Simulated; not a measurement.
Computed with an electronic-structure code on PBE0-D4/def2-TZVP structures; ΔE is electronic, products minus reactants. CBS: MP2 limit from def2 TZ/QZ plus the TZ coupled-cluster correction, frozen cores. DFT in def2-TZVPP. B3LYP here is the variant with VWN-RPA as its local correlation; programs differ in this. Scalar relativity is left out up to krypton. Each species was taken in one conformer, which may not be the lowest.

Consider the ligand exchange at a B–C bond: `BC[CH2][ZnH]` + `C[SiH](N)Cl` → `BN[SiH](C)Cl` + `C[CH2][ZnH]`.

```
             level  ΔE (kJ/mol)  difference from CCSD(T)/CBS
            PBE-D4       -132.4                          1.6
         r2SCAN-D4       -132.7                          1.3
           PBE0-D4       -131.8                          2.2
          B3LYP-D4       -137.2                         -3.2
           ωB97X-V       -131.8                          2.2
           ωB97M-V       -132.7                          1.3
            B2PLYP       -137.4                         -3.4
               PBE       -131.9                          2.1
            r2SCAN       -132.4                          1.6
              PBE0       -131.2                          2.8
             B3LYP       -136.5                         -2.5
     HF/def2-TZVPP       -134.7                         -0.7
    MP2/def2-TZVPP       -137.1                         -3.1
SCS-MP2/def2-TZVPP       -137.6                         -3.6
   CCSD/def2-TZVPP       -135.4                         -1.4
CCSD(T)/def2-TZVPP       -136.3                         -2.3
     HF/def2-QZVPP       -134.5                         -0.5
    MP2/def2-QZVPP       -135.7                         -1.7
SCS-MP2/def2-QZVPP       -136.2                         -2.2
      HF/CBS(def2)       -134.5                         -0.5
     MP2/CBS(def2)       -134.8                         -0.8
    CCSD/CBS(def2)       -133.0                          1.0
       CCSD(T)/CBS       -134.0                            0
```

Largest T1 diagnostic among the species: 0.014.

Wall times of runs on species here (9 to 12 atoms): PBE-D4/def2-TZVPP single point (4 runs), 1.8 to 3.2 s each on 2 to 4 threads; B3LYP-D4/def2-TZVPP single point (4 runs), 3.2 to 6.5 s each on 2 to 4 threads; PBE0-D4/def2-TZVP relaxation (4 runs), 11 to 63 s each on 2 to 4 threads, plus one NVIDIA H100 GPU for one of the runs; CCSD(T)/def2-TZVPP single point (2 runs), 6 s to 3.6 min each on 2 to 4 threads, plus one NVIDIA H100 GPU for one of the runs. They ran on various AMD EPYC and Arm Neoverse processors. The hosts and some GPUs were shared with other jobs. The program was a development build.
